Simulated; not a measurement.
Consider the formal exchange of groups at the Si–N bond: `N[SiH](Cl)Br` + `c1cocn1` → `Cl[SiH2]Br` + `Nc1ncco1`.

Program: an electronic-structure code. Geometries: PBE0-D4/def2-TZVP. ΔE: electronic, gas phase. CBS: MP2 limit from def2 TZ/QZ plus the TZ coupled-cluster correction, frozen cores. DFT in def2-TZVPP. For Br outer-core shells are correlated without core-valence functions, which leaves a few kJ/mol of doubt a bond. Scalar relativity is left out up to krypton. Each species was taken in one conformer, which may not be the lowest.

`N[SiH](Cl)Br`:

Cartesian coordinates in Å:
```
N 0.651 -0.662 0.641
Si -0.448 0.151 -0.359
Cl -1.943 0.873 0.828
Br 0.397 1.880 -1.478
H 0.943 -0.250 1.513
H 1.383 -1.219 0.228
H -0.983 -0.772 -1.374
```

`c1cocn1`:

Cartesian coordinates in Å:
```
C 0.140 -1.007 -0.110
C 1.005 0.001 0.123
O 0.293 1.156 0.181
C -0.980 0.774 -0.022
N -1.138 -0.489 -0.200
H 0.340 -2.060 -0.218
H 2.070 0.076 0.262
H -1.730 1.549 -0.016
```

`Cl[SiH2]Br`:

Cartesian coordinates in Å:
```
Cl 1.155 -1.077 1.194
Si -0.149 -0.058 0.000
Br 0.875 1.620 -1.003
H -1.226 0.494 0.845
H -0.655 -0.979 -1.035
```

`Nc1ncco1`:

Z-matrix (Å, degrees):
```
N
C 1 1.362
H 1 1.006 2 113.6
H 1 1.006 2 115.7 3 -135.9
N 2 1.292 1 127.9 3 -18.4
O 2 1.342 1 116.8 3 164.9
C 5 1.385 2 103.6 1 -176.5
C 6 1.377 2 104.1 1 177.0
H 7 1.078 5 121.7 2 179.9
H 8 1.075 6 116.8 2 179.7
```

**Question.** Is it downhill or uphill in electronic energy at CCSD(T)/CBS, and by how much? (An estimate is asked.)

**Answer.** The program gave: Uphill: ΔE = +0.99 eV.

**Question.** What do these levels give: PBE-D4, r2SCAN-D4, PBE, HF/def2-TZVPP, CCSD/def2-TZVPP, CCSD/CBS(def2)? (An estimate is asked.)

**Answer.** Computed: PBE-D4 0.84, r2SCAN-D4 0.89, PBE 0.83, HF/def2-TZVPP 0.83, CCSD/def2-TZVPP 0.94, CCSD/CBS(def2) 0.97 eV.

Largest T1 diagnostic among the species: 0.014.

In def2-TZVPP, CCSD(T) changes the Hartree–Fock value by +0.13 eV (the triples alone add +0.01 eV) and MP2 changes it by +0.20 eV.

Wall-clock times of runs on species here (5 to 10 atoms): PBE-D4/def2-TZVPP single point (4 runs), 2 to 2.7 s each; PBE0-D4/def2-TZVPP single point (4 runs), 2.1 to 2.9 s each; r2SCAN-D4/def2-TZVPP single point (4 runs), 3.9 to 5.5 s each; PBE0-D4/def2-TZVP relaxation (4 runs), 13 to 28 s each; CCSD(T)/def2-TZVPP single point (4 runs), 11 s to 3.1 min each; PBE0-D4/def2-TZVP vibrational analysis (3 runs), 38 s to 1.9 min each. They ran on 2 to 4 threads of Arm Neoverse V1 (where recorded). Some hosts were shared, so the times are rough. The program was a development build.
